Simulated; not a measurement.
Two members of one family (Series ZnX2), computed with an electronic-structure code in the gas phase. The two geometries come from different levels. Binding counts from free atoms in the multiplicity of their measured ground term, without zero-point energy. A dash marks a value that wasn't run or was left out as unsound. The structures are stationary points that may keep the symmetry of their start.

First: ZnF2 (singlet, charge 0, PBE-D4/def2-TZVP geometry).

Cartesian coordinates in Å:
```
Zn 0.001 -0.001 0.000
F 0.346 -0.368 -1.670
F -0.347 0.368 1.669
```

```json
{"level": "PBE-D4/def2-SVP", "HOMO (eV)": "-7.63", "LUMO (eV)": "-2.50", "gap (eV)": "5.13", "vertical IE (eV)": "–", "vertical triplet (eV)": "–", "binding per atom (eV)": "2.83"}
{"level": "PBE-D4/def2-TZVP", "HOMO (eV)": "-8.58", "LUMO (eV)": "-3.04", "gap (eV)": "5.54", "vertical IE (eV)": "12.68", "vertical triplet (eV)": "5.63", "binding per atom (eV)": "2.81"}
{"level": "r2SCAN-D4/def2-TZVP", "HOMO (eV)": "-8.98", "LUMO (eV)": "-2.73", "gap (eV)": "6.25", "vertical IE (eV)": "12.84", "vertical triplet (eV)": "5.85", "binding per atom (eV)": "2.77"}
{"level": "PBE0-D4/def2-SVP", "HOMO (eV)": "-9.76", "LUMO (eV)": "-1.62", "gap (eV)": "8.14", "vertical IE (eV)": "–", "vertical triplet (eV)": "–", "binding per atom (eV)": "2.65"}
{"level": "PBE0-D4/def2-TZVPD", "HOMO (eV)": "-10.59", "LUMO (eV)": "-2.09", "gap (eV)": "8.50", "vertical IE (eV)": "–", "vertical triplet (eV)": "–", "binding per atom (eV)": "2.68"}
```

Metal–donor distances: 2 × F 1.74 Å.

Second: Zn(CN)2 (singlet, charge 0, PBE0-D4/def2-SVP geometry).

| atom | x (Å) | y (Å) | z (Å) |
| --- | --- | --- | --- |
| Zn1 | 0.002 | 0.000 | 0.003 |
| C2 | 0.115 | -1.886 | -0.053 |
| N3 | 0.179 | -3.045 | -0.088 |
| C4 | -0.112 | 1.886 | 0.055 |
| N5 | -0.184 | 3.044 | 0.083 |

**Question.** Estimate how these quantities change from the first to the second (second minus first).

**Answer.** 
| level | Δ HOMO (eV) | Δ LUMO (eV) | Δ gap (eV) | Δ vertical IE (eV) | Δ vertical triplet (eV) | Δ binding per atom (eV) |
| --- | --- | --- | --- | --- | --- | --- |
| PBE-D4/def2-SVP | -0.75 | -0.18 | 0.57 | – | – | 2.13 |
| PBE-D4/def2-TZVP | -0.13 | -0.19 | -0.06 | -0.93 | -0.14 | 2.06 |
| r2SCAN-D4/def2-TZVP | -0.15 | -0.30 | -0.15 | -0.88 | -0.39 | 1.80 |
| PBE0-D4/def2-SVP | -0.30 | -0.17 | 0.12 | – | – | 2.05 |
| PBE0-D4/def2-TZVPD | 0.38 | -0.32 | -0.70 | – | – | 1.95 |

Metal–donor distances: 2 × C 1.89 Å.

Cost: 24 timed runs behind this (inputs of 3 to 5 atoms) needed 0.3 to 46 s of wall time each (median 2.6 s), on 4 threads of Arm Neoverse V1 or Arm Neoverse V2. For example: PBE-D4/def2-SVP single point (2 runs, 3 to 5 atoms), 0.3 to 0.6 s each; PBE0-D4/def2-SVP single point (2 runs, 3 to 5 atoms), 0.4 to 0.85 s each; PBE-D4/def2-TZVP relaxation (3 atoms), 1.6 s; PBE-D4/def2-TZVP single point (6 runs, 3 to 5 atoms), 0.45 to 23 s each; PBE0-D4/def2-TZVPD single point (4 runs, 3 to 5 atoms), 0.85 to 12 s each; r2SCAN-D4/def2-TZVP single point (6 runs, 3 to 5 atoms), 1.3 to 46 s each. Launch command: `dft run in.yaml --threads 4 --pin off --events-out ev --progress --plain --max-ram 3916MiB`. This isn't a like-for-like benchmark. The hosts were shared, and the program was a development build.
